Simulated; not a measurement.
Program: an electronic-structure code. Geometries: PBE0-D4/def2-TZVP. ΔE: electronic, gas phase. CCSD(T)/CBS adds triple-zeta CCSD(T) − MP2 to the extrapolated MP2 energy (def2 sets, frozen cores). This one scheme is used for every species. DFT in def2-TZVPP. B3LYP here is the variant with VWN-RPA as its local correlation; programs differ in this. HSE06 is defined as in plane-wave codes. def2 core potentials past Kr. For Se, Zr outer-core shells are correlated without core-valence functions, which leaves a few kJ/mol of doubt a bond. Scalar relativity is left out up to krypton. Each species was taken in one conformer, which may not be the lowest.

Consider the redistribution: `[F][Zr]([F])([F])[SeH]` + `CBF` → `[CH3][Zr]([F])([F])[F]` + `FB[SeH]`.

`[F][Zr]([F])([F])[SeH]`:

```xyz
6

F     0.864   -1.233    1.382
Zr    0.590   -0.072   -0.085
F     1.993    1.179   -0.247
F     0.435   -1.146   -1.633
Se   -1.579    1.278    0.262
H    -2.303   -0.005    0.321
```

`CBF`:

Z-matrix (Å, degrees):
```
C
B 1 1.553
H 1 1.096 2 109.6
H 1 1.091 2 114.0 3 122.5
H 1 1.096 2 109.7 3 -114.9
F 2 1.327 1 120.6 3 -122.2
H 2 1.202 1 123.5 3 57.8
```

`[CH3][Zr]([F])([F])[F]`:

Cartesian coordinates in Å:
```
C 0.436 -0.810 -0.700
Zr -0.395 0.733 0.634
F -1.398 -0.183 1.960
F 1.087 1.665 1.370
F -1.483 1.852 -0.447
H -0.363 -1.398 -1.168
H 1.083 -1.501 -0.148
H 1.033 -0.358 -1.501
```

`FB[SeH]`:

Cartesian coordinates in Å:
```
F -0.864 -1.104 -1.189
B -0.044 -0.342 -0.491
Se -0.722 0.483 1.122
H 1.079 -0.181 -0.863
H 0.552 1.145 1.421
```

| level | ΔE (kJ/mol) | difference from CCSD(T)/CBS |
| --- | --- | --- |
| LDA (SPW92) | 75.2 | -0.6 |
| PBE-D4 | 73.2 | -2.6 |
| revPBE-D4 | 71.1 | -4.7 |
| BLYP-D4 | 74.0 | -1.8 |
| r2SCAN-D4 | 78.1 | 2.3 |
| B97M-V | 78.6 | 2.8 |
| PBE0-D4 | 77.6 | 1.8 |
| B3LYP-D4 | 78.1 | 2.3 |
| r2SCANh-D4 | 79.1 | 3.3 |
| r2SCAN0-D4 | 80.5 | 4.7 |
| HSE06-D4 | 77.7 | 1.9 |
| BHLYP-D4 | 84.3 | 8.5 |
| ωB97X-V | 77.9 | 2.1 |
| B2PLYP | 80.5 | 4.7 |
| PBE | 73.4 | -2.4 |
| revPBE | 72.3 | -3.5 |
| BLYP | 74.8 | -1.0 |
| r2SCAN | 78.1 | 2.3 |
| PBE0 | 77.7 | 1.9 |
| B3LYP | 78.5 | 2.7 |
| r2SCANh | 79.1 | 3.3 |
| r2SCAN0 | 80.5 | 4.7 |
| HSE06 | 77.7 | 1.9 |
| BHLYP | 83.4 | 7.6 |
| CAM-B3LYP | 79.6 | 3.8 |
| LC-ωPBE | 78.2 | 2.4 |
| HF/def2-SVP | 88.1 | 12.3 |
| MP2/def2-SVP | 83.7 | 7.9 |
| CCSD/def2-SVP | 79.4 | 3.6 |
| CCSD(T)/def2-SVP | 80.2 | 4.4 |
| HF/def2-TZVPP | 89.8 | 14.0 |
| MP2/def2-TZVPP | 80.1 | 4.3 |
| SCS-MP2/def2-TZVPP | 79.2 | 3.4 |
| CCSD/def2-TZVPP | 77.4 | 1.6 |
| CCSD(T)/def2-TZVPP | 77.6 | 1.8 |
| HF/def2-QZVPP | 90.6 | 14.8 |
| SCS-MP2/def2-QZVPP | 78.2 | 2.4 |
| HF/CBS(def2) | 90.7 | 14.9 |
| MP2/CBS(def2) | 78.3 | 2.5 |
| CCSD/CBS(def2) | 75.6 | -0.2 |
| CCSD(T)/CBS | 75.8 | 0 |

(1) What do rigid-rotor, harmonic-oscillator terms from PBE0-D4/def2-TZVP frequencies (298.15 K, 1 bar) make of the CCSD(T)/CBS value? (Estimate.)

Largest T1 diagnostic among the species: 0.017.

## Answers

(1) The program gave: ΔZPE = -2.0 kJ/mol, ΔH = +72.3 kJ/mol, ΔS = -22 J/(mol·K), ΔG = +78.9 kJ/mol.

In def2-TZVPP, CCSD(T) changes the Hartree–Fock value by −12.2 kJ/mol (the triples alone add +0.2 kJ/mol) and MP2 changes it by −9.7 kJ/mol. Leaving LDA and LC-ωPBE aside and taking each functional with its dispersion term where it has one, the values spread over 13.2 kJ/mol, from revPBE-D4 to BHLYP-D4. From BLYP to BHLYP (50 % exact exchange), in def2-TZVPP and without D4, ΔE moves by +8.5 kJ/mol.

CCSD(T)/CBS has its own doubt, a few kJ/mol and more with outer-core shells, so smaller differences from it don't rank the levels.

Wall times of runs on species here (5 to 8 atoms): revPBE-D4/def2-TZVPP single point (4 runs), 1.1 to 2.5 s each on 2 to 4 threads; BHLYP-D4/def2-TZVPP single point (4 runs), 1.3 to 3.8 s each on 2 to 4 threads; r2SCANh-D4/def2-TZVPP single point (4 runs), 2.1 to 6.5 s each on 2 to 4 threads; CCSD(T)/def2-SVP single point (4 runs), 1.3 to 15 s each on 2 to 4 threads; CCSD(T)/def2-QZVPP single point, 14 s on one NVIDIA H100 GPU, with 2 threads; CCSD(T)/def2-TZVPP single point (4 runs), 12 s to 4.4 min each on 2 to 4 threads. They ran on AMD EPYC 7R13 or Arm Neoverse V1 (where recorded). Some hosts and some GPUs were shared with other jobs. The program was a development build.
